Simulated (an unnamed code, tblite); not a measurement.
Species of one formula, C12H22O6V (quartet), each relaxed with PBE-D4/def2-SVP in the unnamed code.

The xTB rows come from tblite. Correlated methods freeze 23 core orbitals; core or outer-core shells of V are correlated, in sets that lack core-valence functions. Single mean-field runs in def2-TZVP are fitted with def2-universal-jkfit.

Other spin states weren't relaxed.

A: trans-V(MeOH)2(acac)2 (C₁₂H₂₂O₆V)

B: cis-V(MeOH)2(acac)2 (C₁₂H₂₂O₆V)

Task: Estimate their order by electronic energy at PBE0-D4/def2-TZVP, counted from the lowest.

Result: A (0.0) < B (1.2), in kcal/mol.

Task: Do the other levels pick the same lowest one?

Result: Not GFN1-xTB, GFN2-xTB, PBE-D4/def2-SVP, PBE-D4/def2-TZVP, revPBE-D4/def2-TZVP, r2SCAN-D4/def2-TZVP. Energies above each level's lowest (kcal/mol):

```tsv
level	A	B
GFN1-xTB	3.8	0.0
GFN2-xTB	6.3	0.0
HF/def2-SVP	0.0	3.4
PBE-D4/def2-SVP	2.5	0.0
PBE-D4/def2-TZVP	1.9	0.0
revPBE-D4/def2-TZVP	1.3	0.0
r2SCAN-D4/def2-TZVP	0.1	0.0
PBE0-D4/def2-SVP	0.0	0.6
PBE0-D4/def2-TZVP	0.0	1.2
RPA@PBE/def2-SVP	0.0	0.0
MP2/def2-SVP	0.0	2.3
```
Point groups (tolerance 0.1 Å): A not assigned, B not assigned. A and B have the same bonds, so they are conformers or stereoisomers.
